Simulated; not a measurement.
Results of a calculation; reference values are marked as such.
Correlation energies from several functionals, in hartree. Species: Sb [Kr] 4d10 5s2 5p3; Pd [Kr] 4d10; Rb14+ [Ar] 3d5; Rg [Rn] 5f14 6d10 7s1. Level of theory: non-relativistic Kohn-Sham, LDA (Slater exchange, Perdew-Wang correlation), spin-polarised, spherical densities, point nucleus (a radial shooting solver on a logarithmic mesh with Libxc functionals). Every spin shell is full or empty, so the densities are truly spherical. Functionals are evaluated on that one density, not self-consistently.

functional       Sb       Pd    Rb14+       Rg
PW92        -4.8336  -4.3410  -2.3623  -12.087
VWN5        -4.8551  -4.3601  -2.3731  -12.133
PZ          -4.8305  -4.3389  -2.3504  -12.103
Wigner      -2.6499  -2.4561  -1.1726  -6.0215
Chachiyo    -4.7689  -4.2817  -2.3232  -11.967
PBE         -2.7012  -2.4128  -1.1333  -7.3482
PBEsol      -3.0580  -2.7341  -1.3093  -8.1624
LYP         -2.5549  -2.3160  -1.1473  -6.1987
PW91        -2.9182  -2.6061  -1.2631  -7.8476
AM05        -4.5053  -4.0369  -2.1784  -11.469
SCAN        -2.7015  -2.4197  -1.1206  -7.4040
Tao-Mo      -2.6080  -2.3279  -1.0784  -7.2203

Run times: 4 timed runs behind this took 0.19 to 0.53 s of wall time each, on one thread (processor not recorded).
